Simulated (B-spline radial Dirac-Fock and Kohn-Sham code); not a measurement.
## Form factor and incoherent scattering function of No⁶⁺

System: nobelium as No⁶⁺, [Rn] 5f10.

Method: Dirac-Fock orbitals of the configuration average with a finite nucleus. Computed with a radial B-spline solver. f₀ is the Fourier transform of the spherical electron density, S the Waller-Hartree incoherent function, and s = sin θ/λ. The electron scattering factor follows from the Mott-Bethe formula f_e = 0.023934 Å⁻¹·(Z − f₀)/s².

```csv
s (Å⁻¹),f₀,S,f_e (Å)
0,96.000,0.000,–
0.05,95.304,0.696,64.108
0.1,93.296,2.582,20.833
0.15,90.200,5.178,12.552
0.2,86.328,8.009,9.377
0.25,82.017,10.792,7.652
0.3,77.568,13.449,6.497
0.35,73.213,15.995,5.624
0.4,69.102,18.445,4.921
0.45,65.311,20.789,4.336
0.5,61.861,23.009,3.843
0.6,55.909,27.090,3.064
0.7,50.990,30.816,2.492
0.8,46.843,34.293,2.063
0.9,43.282,37.541,1.735
1,40.181,40.571,1.480
1.1,37.445,43.404,1.277
1.2,34.997,46.045,1.114
1.4,30.732,50.701,0.870
1.6,27.060,54.497,0.701
1.8,23.863,57.619,0.577
2,21.136,60.317,0.484
2.5,16.357,66.124,0.328
3,13.749,71.055,0.235
3.5,12.057,75.075,0.176
4,10.570,78.190,0.137
5,7.899,82.511,0.090
6,6.109,85.450,0.064
```

f₀ starts at the number of electrons, 96, and has fallen to half at s ≈ 0.77 Å⁻¹. The sum of ⟨r²⟩ over the electrons is 38.17 bohr². For an ion f_e diverges as s goes to zero, because of the net charge.
